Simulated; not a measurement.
Reactions of `F[SiH](F)Br`.

Computed with an electronic-structure code on PBE0-D4/def2-TZVP structures; ΔE is electronic, products minus reactants. CBS: MP2 limit from def2 TZ/QZ plus the TZ coupled-cluster correction, frozen cores. This one scheme is used for every species. For Br, Ge, Se outer-core shells are correlated without core-valence functions, which leaves a few kJ/mol of doubt a bond. Scalar relativity is left out up to krypton. One conformer a species, not always the lowest. Close contacts that the SMILES don't draw, and that count in the energies: Br···B 2.66 Å in `B[SiH](F)Br`.

```csv
reaction,MP2/CBS(def2) (eV),CCSD(T)/CBS(def2) (eV)
`F[SiH](F)Br` + `[F][GeH]([Cl])[GeH3]` → `F[SiH](F)[GeH3]` + `[F][GeH]([Cl])[Br]`,0.54,0.51
`F[SiH](F)Br` + H₂Se → `F[SiH](F)[SeH]` + HBr,0.38,0.37
`F[SiH](F)Br` + `CN[SiH2]O` → `CN([SiH2]O)[SiH](F)F` + HBr,0.14,0.10
`F[SiH](F)Br` → `F[Si]F` + HBr,2.69,2.49
`F[SiH](F)Br` + CH₃NH₂ → `CN[SiH](F)Br` + H–F,0.68,0.72
`F[SiH](F)Br` + `N[SiH2][SiH2][SiH3]` → `N[SiH2][SiH](F)Br` + `F[SiH2][SiH3]`,0.41,0.41
`F[SiH](F)Br` + `B[SiH2]O[SiH2]F` → `B[SiH](F)Br` + `F[SiH2]O[SiH2]F`,-0.09,-0.05
```

Largest T1 diagnostic: 0.015, for `F[Si]F`.

Wall times of runs on species here: PBE0-D4/def2-TZVP vibrational analysis (14 runs), 1.2 s to 2.6 min each. They ran on 2 to 4 threads of various AMD EPYC, Arm Neoverse and Intel Xeon processors (where recorded). Some shared hosts; development build.
